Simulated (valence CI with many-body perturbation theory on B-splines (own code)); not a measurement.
# E1 transitions of Ac81+

Calculated by configuration interaction combined with many-body perturbation theory (CI+MBPT): six valence electrons over a frozen Dirac-Fock core [He], a basis of 9 s, 9 p, 8 d, 6 f, 3 g, 1 h functions for each j, with the one-electron correlation potential Σ1, the two-electron term Σ2, the three-electron term Σ3, Breit, model QED; selected CI, second order for the rest, scaled by the run's own slope (own B-spline code, finite nucleus).

No measured spectrum was set against this ion. As an estimate, large intervals hold to a few tenths of a per cent, small ones and those within an open d or f shell to about a per cent. Among the levels kept, up to 1900 cm⁻¹ of a level comes from second order outside the variational space, and about a tenth of that is noise between levels of different J, which matters for small intervals.

Lines 151 to 200 of 229 in falling wavelength, among levels below 1227.5 Ry, chosen from the strongest by gf and those to the six lowest levels. Wavelengths and rates use the calculated energies. Electric multipoles are in the length gauge with retardation, E1 and E2 with the static RPA response of the core. Weak lines are less certain than strong ones. Lines between different terms over intervals too small for the method are left out, as are lines whose strength nearly cancels. The highest levels of a list are the least certain.

Levels are named by their leading jj configuration (3d3/2^4 stands for four electrons in 3d with j = 3/2), which in mixed levels can hold well under half, so a name can repeat and another be missing. Letters in brackets count levels of one name in rising energy.

| λ vac (nm) | Upper | Lower | A (s⁻¹) | S (a.u.) |
| --- | --- | --- | --- | --- |
| 0.1278 | (2s^2 2p1/2^2 2p3/2 3p3/2) J=3 | (2s 2p1/2^2 2p3/2^3) J=2 | 4.32e+10 | 3.11e-07 |
| 0.1277 | (2s^2 2p1/2^2 2p3/2 3p3/2) J=1 | (2s 2p1/2^2 2p3/2^3) J=2 | 1.21e+11 | 3.73e-07 |
| 0.1272 | (2s^2 2p1/2^2 2p3/2 3p3/2) J=2 | (2s 2p1/2^2 2p3/2^3) J=2 | 6.27e+10 | 3.19e-07 |
| 0.1193 | (2s^2 2p1/2^2 2p3/2 3d3/2) J=2 | (2s^2 2p1/2 2p3/2^3) J=2 | 1.54e+10 | 6.45e-08 |
| 0.1192 | (2s^2 2p1/2^2 2p3/2 3d3/2) J=3 | (2s^2 2p1/2 2p3/2^3) J=2 | 2.93e+09 | 1.72e-08 |
| 0.1192 | (2s^2 2p1/2^2 2p3/2 3d3/2) J=1 | (2s^2 2p1/2 2p3/2^3) J=2 | 4.32e+10 | 1.08e-07 |
| 0.1191 | (2s^2 2p1/2^2 2p3/2 3d3/2) J=2 | (2s^2 2p1/2 2p3/2^3) J=1 | 6.22e+10 | 2.59e-07 |
| 0.1190 | (2s^2 2p1/2^2 2p3/2 3d3/2) J=1 | (2s^2 2p1/2 2p3/2^3) J=1 | 1.65e+09 | 4.11e-09 |
| 0.1189 | (2s^2 2p1/2^2 2p3/2 3d3/2) J=0 | (2s^2 2p1/2 2p3/2^3) J=1 | 2.90e+10 | 2.41e-08 |
| 0.1166 | (2s^2 2p1/2^2 2p3/2 3d5/2) J=2 | (2s^2 2p1/2 2p3/2^3) J=2 | 3.55e+09 | 1.39e-08 |
| 0.1164 | (2s^2 2p1/2^2 2p3/2 3d5/2) J=2 | (2s^2 2p1/2 2p3/2^3) J=1 | 5.85e+08 | 2.28e-09 |
| 0.1164 | (2s^2 2p1/2^2 2p3/2 3d5/2) J=3 | (2s^2 2p1/2 2p3/2^3) J=2 | 4.28e+09 | 2.33e-08 |
| 0.1162 | (2s^2 2p1/2^2 2p3/2 3d5/2) J=1 | (2s^2 2p1/2 2p3/2^3) J=2 | 3.75e+09 | 8.71e-09 |
| 0.1160 | (2s^2 2p1/2^2 2p3/2 3d5/2) J=1 | (2s^2 2p1/2 2p3/2^3) J=1 | 9.03e+09 | 2.09e-08 |
| 0.1036 | (2s^2 2p1/2 2p3/2^2 3p1/2) J=1 [a] | (2s 2p1/2^2 2p3/2^3) J=1 | 2.32e+11 | 3.82e-07 |
| 0.1036 | (2s^2 2p1/2 2p3/2^2 3p1/2) J=2 [a] | (2s 2p1/2^2 2p3/2^3) J=1 | 9.79e+09 | 2.68e-08 |
| 0.1029 | (2s^2 2p1/2 2p3/2^2 3p1/2) J=2 [b] | (2s 2p1/2^2 2p3/2^3) J=1 | 1.20e+12 | 3.22e-06 |
| 0.1028 | (2s^2 2p1/2 2p3/2^2 3p1/2) J=1 [b] | (2s 2p1/2^2 2p3/2^3) J=1 | 1.04e+11 | 1.67e-07 |
| 0.1027 | (2s^2 2p1/2 2p3/2^2 3p1/2) J=1 [a] | (2s 2p1/2^2 2p3/2^3) J=2 | 3.33e+09 | 5.35e-09 |
| 0.1026 | (2s^2 2p1/2 2p3/2^2 3p1/2) J=2 [a] | (2s 2p1/2^2 2p3/2^3) J=2 | 1.15e+11 | 3.06e-07 |
| 0.1025 | (2s^2 2p1/2 2p3/2^2 3p1/2) J=3 | (2s 2p1/2^2 2p3/2^3) J=2 | 1.54e+11 | 5.75e-07 |
| 0.1023 | (2s^2 2p1/2 2p3/2^2 3p1/2) J=0 | (2s 2p1/2^2 2p3/2^3) J=1 | 2.18e+12 | 1.15e-06 |
| 0.1020 | (2s^2 2p1/2 2p3/2^2 3p1/2) J=2 [b] | (2s 2p1/2^2 2p3/2^3) J=2 | 2.01e+12 | 5.26e-06 |
| 0.1019 | (2s^2 2p1/2 2p3/2^2 3p1/2) J=1 [b] | (2s 2p1/2^2 2p3/2^3) J=2 | 1.03e+11 | 1.61e-07 |
| 0.1007 | (2s 2p1/2^2 2p3/2^2 3s) J=2 [a] | (2s 2p1/2^2 2p3/2^3) J=1 | 5.86e+13 | 1.48e-04 |
| 0.1001 | (2s 2p1/2^2 2p3/2^2 3s) J=3 | (2s 2p1/2^2 2p3/2^3) J=2 | 9.95e+13 | 3.45e-04 |
| 0.09993 | (2s^2 2p1/2^2 2p3/2 3s) J=1 | (2s^2 2p1/2^2 2p3/2^2) J=0 | 2.00e+14 | 2.95e-04 |
| 0.09981 | (2s 2p1/2^2 2p3/2^2 3s) J=1 [a] | (2s 2p1/2^2 2p3/2^3) J=1 | 5.63e+13 | 8.29e-05 |
| 0.09976 | (2s 2p1/2^2 2p3/2^2 3s) J=2 [a] | (2s 2p1/2^2 2p3/2^3) J=2 | 5.35e+14 | 1.31e-03 |
| 0.09973 | (2s 2p1/2^2 2p3/2^2 3s) J=1 [b] | (2s 2p1/2^2 2p3/2^3) J=1 | 4.97e+14 | 7.30e-04 |
| 0.09965 | (2s 2p1/2^2 2p3/2^2 3s) J=2 [b] | (2s 2p1/2^2 2p3/2^3) J=1 | 8.73e+13 | 2.13e-04 |
| 0.09962 | (2s^2 2p1/2 2p3/2^2 3s) J=2 [a] | (2s^2 2p1/2 2p3/2^3) J=2 | 2.36e+13 | 5.75e-05 |
| 0.09950 | (2s^2 2p1/2 2p3/2^2 3s) J=1 [a] | (2s^2 2p1/2 2p3/2^3) J=2 | 1.01e+14 | 1.48e-04 |
| 0.09948 | (2s^2 2p1/2 2p3/2^2 3s) J=2 [a] | (2s^2 2p1/2 2p3/2^3) J=1 | 8.12e+13 | 1.97e-04 |
| 0.09944 | (2s^2 2p1/2 2p3/2^2 3s) J=3 | (2s^2 2p1/2 2p3/2^3) J=2 | 1.01e+14 | 3.43e-04 |
| 0.09941 | (2s 2p1/2^2 2p3/2^2 3s) J=0 | (2s 2p1/2^2 2p3/2^3) J=1 | 2.91e+14 | 1.41e-04 |
| 0.09937 | (2s^2 2p1/2^2 2p3/2 3s) J=2 | (2s^2 2p1/2^2 2p3/2^2) J=2 | 2.98e+14 | 7.23e-04 |
| 0.09936 | (2s^2 2p1/2 2p3/2^2 3s) J=1 [a] | (2s^2 2p1/2 2p3/2^3) J=1 | 5.04e+14 | 7.32e-04 |
| 0.09934 | (2s^2 2p1/2 2p3/2^2 3s) J=2 [b] | (2s^2 2p1/2 2p3/2^3) J=2 | 5.33e+14 | 1.29e-03 |
| 0.09928 | (2s^2 2p1/2^2 2p3/2 3s) J=1 | (2s^2 2p1/2^2 2p3/2^2) J=2 | 4.95e+14 | 7.17e-04 |
| 0.09920 | (2s^2 2p1/2 2p3/2^2 3s) J=2 [b] | (2s^2 2p1/2 2p3/2^3) J=1 | 7.21e+13 | 1.74e-04 |
| 0.09893 | (2s 2p1/2^2 2p3/2^2 3s) J=1 [a] | (2s 2p1/2^2 2p3/2^3) J=2 | 2.47e+14 | 3.54e-04 |
| 0.09885 | (2s 2p1/2^2 2p3/2^2 3s) J=1 [b] | (2s 2p1/2^2 2p3/2^3) J=2 | 1.17e+14 | 1.67e-04 |
| 0.09881 | (2s^2 2p1/2 2p3/2^2 3s) J=1 [b] | (2s^2 2p1/2 2p3/2^3) J=2 | 2.52e+14 | 3.59e-04 |
| 0.09877 | (2s 2p1/2^2 2p3/2^2 3s) J=2 [b] | (2s 2p1/2^2 2p3/2^3) J=2 | 1.58e+13 | 3.75e-05 |
| 0.09870 | (2s^2 2p1/2 2p3/2^2 3s) J=0 | (2s^2 2p1/2 2p3/2^3) J=1 | 3.05e+14 | 1.45e-04 |
| 0.09868 | (2s^2 2p1/2 2p3/2^2 3s) J=1 [b] | (2s^2 2p1/2 2p3/2^3) J=1 | 5.01e+13 | 7.12e-05 |
| 0.09468 | (2s 2p1/2^2 2p3/2^2 3p1/2) J=3 | (2s^2 2p1/2 2p3/2^3) J=2 | 6.48e+10 | 1.90e-07 |
| 0.09467 | (2s 2p1/2^2 2p3/2^2 3p1/2) J=2 [a] | (2s^2 2p1/2 2p3/2^3) J=2 | 1.50e+11 | 3.14e-07 |
| 0.09455 | (2s 2p1/2^2 2p3/2^2 3p1/2) J=2 [a] | (2s^2 2p1/2 2p3/2^3) J=1 | 4.08e+11 | 8.51e-07 |

Time and hardware: the calculation behind this took 4 min (wall time) on one thread of Intel Xeon at 2.3 GHz. The host was shared with other jobs, which can slow a run.
